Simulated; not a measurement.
Fm, 100 electrons, occupied as [Rn] 5f12 7s2.

All-electron calculation, Dirac Kohn-Sham, PBE, spin-unpolarised, spherical densities, point nucleus; open shells fill j = l - 1/2 first. Program: a radial shooting solver on a logarithmic mesh with Libxc functionals.

Energy parts (hartree):
part                       energy
total                 -34923.2523
kinetic                45298.7121
electron-nucleus      -92524.7622
Hartree                12864.4380
exchange-correlation    -561.6403

Orbitals (lengths in bohr, moments of r in powers of bohr; r(max) is where P^2 peaks; r(90%) holds 90 % of the orbital's charge):
\begin{tabular}{lrrrrrrr}
orbital & occ. & eigenvalue (hartree) & <r^2> & <1/r> & r(90%) & r(max) & small-component weight \\ \hline
1s1/2 & 2 & -5239.238 & 0.0002039 & 145.0 & 0.0224 & 0.006885 & 1.56e-01 \\
2s1/2 & 2 & -1010.788 & 0.002964 & 37.36 & 0.0787 & 0.04243 & 3.74e-02 \\
2p1/2 & 2 & -976.5401 & 0.002003 & 37.16 & 0.0677 & 0.02950 & 3.75e-02 \\
2p3/2 & 4 & -761.3210 & 0.003160 & 25.12 & 0.0828 & 0.03955 & 3.05e-02 \\
3s1/2 & 2 & -261.6388 & 0.01928 & 13.41 & 0.191 & 0.1205 & 1.30e-02 \\
3p1/2 & 2 & -246.2006 & 0.01718 & 13.27 & 0.184 & 0.1110 & 1.29e-02 \\
3p3/2 & 4 & -195.5228 & 0.02321 & 10.07 & 0.212 & 0.1307 & 1.08e-02 \\
3d3/2 & 4 & -172.1711 & 0.01723 & 9.977 & 0.188 & 0.09984 & 1.07e-02 \\
3d5/2 & 6 & -162.4554 & 0.01880 & 9.396 & 0.196 & 0.1049 & 1.03e-02 \\
4s1/2 & 2 & -69.71453 & 0.08791 & 5.743 & 0.399 & 0.2672 & 4.86e-03 \\
4p1/2 & 2 & -62.61658 & 0.08686 & 5.618 & 0.400 & 0.2626 & 4.75e-03 \\
4p3/2 & 4 & -48.85921 & 0.1126 & 4.524 & 0.454 & 0.2999 & 3.95e-03 \\
4d3/2 & 4 & -37.91927 & 0.1096 & 4.351 & 0.456 & 0.2864 & 3.74e-03 \\
4d5/2 & 6 & -35.48237 & 0.1174 & 4.146 & 0.471 & 0.2967 & 3.55e-03 \\
4f5/2 & 6 & -21.06651 & 0.1062 & 3.908 & 0.464 & 0.2476 & 3.21e-03 \\
4f7/2 & 8 & -20.38973 & 0.1098 & 3.831 & 0.471 & 0.2520 & 3.13e-03 \\
5s1/2 & 2 & -15.97122 & 0.3595 & 2.604 & 0.799 & 0.5436 & 1.69e-03 \\
5p1/2 & 2 & -13.05668 & 0.3836 & 2.486 & 0.830 & 0.5551 & 1.58e-03 \\
5p3/2 & 4 & -9.49696 & 0.4980 & 2.066 & 0.946 & 0.6293 & 1.28e-03 \\
5d3/2 & 4 & -5.29928 & 0.6026 & 1.847 & 1.06 & 0.6660 & 1.06e-03 \\
5d5/2 & 6 & -4.77437 & 0.6499 & 1.764 & 1.10 & 0.6892 & 9.90e-04 \\
5f5/2 & 6 & -0.21389 & 1.532 & 1.227 & 1.79 & 0.8179 & 5.19e-04 \\
5f7/2 & 6 & -0.14226 & 1.708 & 1.181 & 1.89 & 0.8358 & 4.87e-04 \\
6s1/2 & 2 & -2.19146 & 1.761 & 1.077 & 1.79 & 1.141 & 4.05e-04 \\
6p1/2 & 2 & -1.33282 & 2.223 & 0.9499 & 2.03 & 1.238 & 3.20e-04 \\
6p3/2 & 4 & -0.79618 & 3.272 & 0.7606 & 2.49 & 1.462 & 2.15e-04 \\
7s1/2 & 2 & -0.14932 & 16.92 & 0.3255 & 5.74 & 3.198 & 3.65e-05 \\
\end{tabular}

The highest occupied level is 5f7/2 at -3.871 eV. For comparison, the ionisation energy in NIST's Atomic Spectra Database is 6.5 eV (semi-empirical). In exact Kohn-Sham theory the highest level is minus the ionisation energy, but local and semilocal functionals leave it too shallow, through self-interaction and a potential that decays too fast; potentials with the right tail come closer. The density falls to 0.001 e/bohr^3 at r = 5.01 bohr.

Beside tabulated values, note that spin-unpolarised runs miss the spin-polarisation part of the exchange energy of open shells.

Timing: the calculation behind this took 0.31 s of wall time on one thread (processor not recorded).
